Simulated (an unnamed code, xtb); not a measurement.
# C3H9BSSi: which of two isomers lies lower

We compare a, `[SiH3]SBC1CC1`, a singlet, with b, `C/C=C/BS[SiH3]`, a singlet. Both are isolated molecules in the gas phase, relaxed with PBE-D3(BJ)/def2-SVP; each stands in its lowest conformer found.

Which of the two would you expect CCSD(T)/def2-SVP + ΔMP2/def2-TZVPP electronic energies to favour?

Structure b; the calculation gives E(b) − E(a) = −8.2 kcal/mol.

The same difference at several levels:

```
                             level             geometry  E(b) − E(a) (kcal/mol)  departure from the last row (kcal/mol)  job, with rough time for the two
                          GFN2-xTB             GFN2-xTB                      +1.9                                   +10.1                      optimisation
                         HF/STO-3G             GFN2-xTB                      +1.3                                    +9.5              single point, 0.28 s
                r2SCAN-D4/def2-SVP             GFN2-xTB                      −6.4                                    +1.8               single point, 3.5 s
               PBE-D3(BJ)/def2-SVP  PBE-D3(BJ)/def2-SVP                      −7.0                                    +1.2                optimisation, 21 s
                       HF/def2-SVP  PBE-D3(BJ)/def2-SVP                     −10.3                                    −2.1           part of the CCSD(T) run
                      MP2/def2-SVP  PBE-D3(BJ)/def2-SVP                      −4.6                                    +3.6           part of the CCSD(T) run
                  CCSD(T)/def2-SVP  PBE-D3(BJ)/def2-SVP                      −7.5                                    +0.7                      single point
CCSD(T)/def2-SVP + ΔMP2/def2-TZVPP  PBE-D3(BJ)/def2-SVP                      −8.2                                                        single point, 42 s
```

As drawn, b has 1 C=C in place of 2 C–C. Structure a has a 3-membered ring, b no ring.

GFN2-xTB, HF/STO-3G put the two in the other order. The largest departure from CCSD(T)/def2-SVP + ΔMP2/def2-TZVPP is that of GFN2-xTB, 10.1 kcal/mol. The last row adds to CCSD(T) the change of the MP2 difference between the two basis sets, here −0.7 kcal/mol.

With thermal terms from frequencies at re-optimised GFN2-xTB minima (ideal gas, soft modes damped towards free rotors, one conformer each, 298.15 K, 1 atm): on the last row, ΔE + ΔZPE = −9.2, ΔH = −8.8, ΔG = −9.7 kcal/mol.

The correlated steps freeze 14 core orbitals. Programs: unnamed code, xtb 6.7.1; the last row on 4 threads of Arm Neoverse V2 on a shared host.
